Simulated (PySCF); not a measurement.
Choosing a molecule for a target property.

All species are isolated and taken at one optimised geometry, non-relativistic unless stated. Electronic properties by PySCF.

Dipoles, sizes and rotational constants follow the conformer. The torsions of the flexible species, by atom-mapped SMILES:
- `[CH2:1]=[CH:2][c:3]1[cH:4][cH:5][p:6][c:7]([CH3:8])[p:9]1`: C1–C2–C3–C4 -1°
- `[SiH3:1][CH2:2][c:3]1[cH:4][n:5]2[cH:6][cH:7][cH:8][cH:9][c:10]2[n:11]1`: Si1–C2–C3–C4 96°
- `[N:1]#[C:2][C:3]1([SiH2:4][n:5]2[cH:6][cH:7][cH:8][cH:9]2)[CH2:10][CH2:11]1`: C2–C3–Si4–N5 70°, C3–Si4–N5–C6 97°

The conformers of `CC1=NNC[C@H]1C` aren't listed.

Question: Wanted: static isotropic polarisability below 60 au (CAM-B3LYP/def2-SVPD) and HOMO–LUMO gap above 6.7 eV (CAM-B3LYP/def2-SVPD), at PBE0-D3(BJ)/def2-SVP geometries. Which candidate meets both?
A. `C(=C)c1pc(C)pcc1`
B. `Fc1ccnnn1`
C. `CC1=NNC[C@H]1C`
D. `[SiH3]Cc1cn2ccccc2n1`
E. `c1n(c(C#CC(C)=C)nc1)[SiH3]`

Answer: B. Computed values:
| species | static isotropic polarisability | HOMO–LUMO gap |
| --- | --- | --- |
| Fc1ccnnn1 | 52.4 au | 7.91 eV |
| CC1=NNC[C@H]1C | 74.4 au | 8.55 eV |
| [SiH3]Cc1cn2ccccc2n1 | 138.9 au | 7.23 eV |
| C(=C)c1pc(C)pcc1 | 142.3 au | 6.37 eV |
| c1n(c(C#CC(C)=C)nc1)[SiH3] | 146.2 au | 6.96 eV |

Question: Wanted: dipole moment between 4 D and 4.6 D (CAM-B3LYP/def2-SVPD) and lowest triplet excitation (Tamm–Dancoff) above 2.5 eV (TDA CAM-B3LYP/def2-SVPD), at PBE0-D3(BJ)/def2-SVP geometries. Which candidate meets both?
A. `C=C(C)C#CC1=NC=CN1[SiH3]`
B. `Fc1ccnnn1`
C. `C=Cc1ccpc(C)p1`
D. `N#CC1([SiH2]n2cccc2)CC1`

Answer: D. Computed values:
| species | dipole moment | lowest triplet excitation (Tamm–Dancoff) |
| --- | --- | --- |
| C=Cc1ccpc(C)p1 | 0.85 D | 2.37 eV |
| C=C(C)C#CC1=NC=CN1[SiH3] | 3.27 D | 2.92 eV |
| N#CC1([SiH2]n2cccc2)CC1 | 4.48 D | 4.11 eV |
| Fc1ccnnn1 | 4.67 D | 2.70 eV |

Question: Wanted: lowest singlet excitation between 4 eV and 5 eV (TDDFT CAM-B3LYP/def2-SVPD) and smallest rotational constant below 1 GHz (PBE0-D3(BJ)/def2-SVP), at PBE0-D3(BJ)/def2-SVP geometries. Which candidate meets both?
A. `C=Cc1ccpc(C)p1`
B. `C=C(C)C#CC1=NC=CN1[SiH3]`
C. `N#CC1([SiH2]n2cccc2)CC1`
D. `Fc1ccnnn1`

Answer: B. Computed values:
```csv
species,lowest singlet excitation,smallest rotational constant
Fc1ccnnn1,3.70 eV,1.938 GHz
C=Cc1ccpc(C)p1,3.88 eV,0.630 GHz
C=C(C)C#CC1=NC=CN1[SiH3],4.46 eV,0.406 GHz
N#CC1([SiH2]n2cccc2)CC1,5.94 eV,0.564 GHz
```

Wall time of the runs with 9 to 21 atoms in the input: TDDFT CAM-B3LYP/def2-SVPD (6 runs), 74 s to 10 min each; PBE0-D3(BJ)/def2-SVP geometry optimisation (4 runs), 37 s to 7.2 min each. They ran on one thread of Arm Neoverse V1 or Arm Neoverse V2. Each time covers all that its run computed. The hosts were shared, so the times are rough.
